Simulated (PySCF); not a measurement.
C₄H₈OSi, SMILES C#C[SiH2]CCO. Atoms are numbered in the order given.

```xyz
14

C      1.9228    -2.0255     0.0369
C      1.5275    -0.8703     0.0085
Si     0.8898     0.8508    -0.0051
C     -0.8035     0.9050     0.8368
C     -1.7687    -0.1488     0.2962
O     -1.8095    -0.1679    -1.1176
H      2.2753    -3.0416     0.0549
H      1.8423     1.7153     0.7561
H      0.8383     1.3529    -1.4079
H     -1.2185     1.9227     0.7004
H     -0.6661     0.7783     1.9257
H     -1.4268    -1.1523     0.5975
H     -2.7808    -0.0066     0.7290
H     -2.1150     0.7004    -1.4136
```

The structure is a stationary point at r2SCAN-D4/def2-SVP. This is a generated structure with no PubChem entry under its InChIKey; it may be hypothetical. Other conformers were not sampled.

All values below come from PBE/def2-TZVP run with PySCF.

ESP charges are fitted to the potential on shells at 1.4 to 2.0 van der Waals radii. Atomic charges (e):

```csv
atom,ESP fit,meta-Löwdin,Mulliken,IAO,Löwdin
C1,-0.38,-0.16,-0.17,-0.19,-0.10
C2,(withheld),-0.27,-0.10,-0.32,-0.20
Si3,0.30,0.59,0.21,0.74,0.28
C4,-0.33,-0.45,-0.35,-0.56,-0.40
C5,0.11,0.00,-0.04,-0.05,-0.39
O6,(withheld),-0.51,-0.40,-0.54,-0.01
H7,0.30,0.17,0.17,0.20,0.13
H8,(withheld),-0.09,-0.03,-0.11,-0.02
H9,(withheld),-0.08,-0.03,-0.11,-0.02
H10,0.11,0.12,0.12,0.14,0.14
H11,0.11,0.13,0.12,0.16,0.15
H12,(withheld),0.12,0.11,0.15,0.14
H13,(withheld),0.10,0.10,0.12,0.12
H14,(withheld),0.33,0.29,0.35,0.17
```

Task: What belongs in the gaps? (The exact figures need the calculation; the answer reports its results.)

Result: 
- C2, ESP fit: -0.04
- O6, ESP fit: -0.56
- H8, ESP fit: -0.08
- H9, ESP fit: -0.06
- H12, ESP fit: 0.11
- H13, ESP fit: 0.02
- H14, ESP fit: 0.40

Task: Give the Mayer and Wiberg (Löwdin basis) orders of the bonds. (The exact figures need the calculation; the answer reports its results.)

Result: 
```csv
bond,Mayer,Wiberg
C1–C2,2.64,2.99
C2–Si3,1.06,1.17
Si3–C4,0.99,1.12
C4–C5,1.01,1.29
C5–O6,1.04,1.60
C1–H7,0.99,0.92
Si3–H8,0.93,0.90
Si3–H9,0.92,0.90
C4–H10,0.94,0.84
C4–H11,0.92,0.84
C5–H12,0.95,0.87
C5–H13,0.95,0.88
O6–H14,0.90,1.02
```
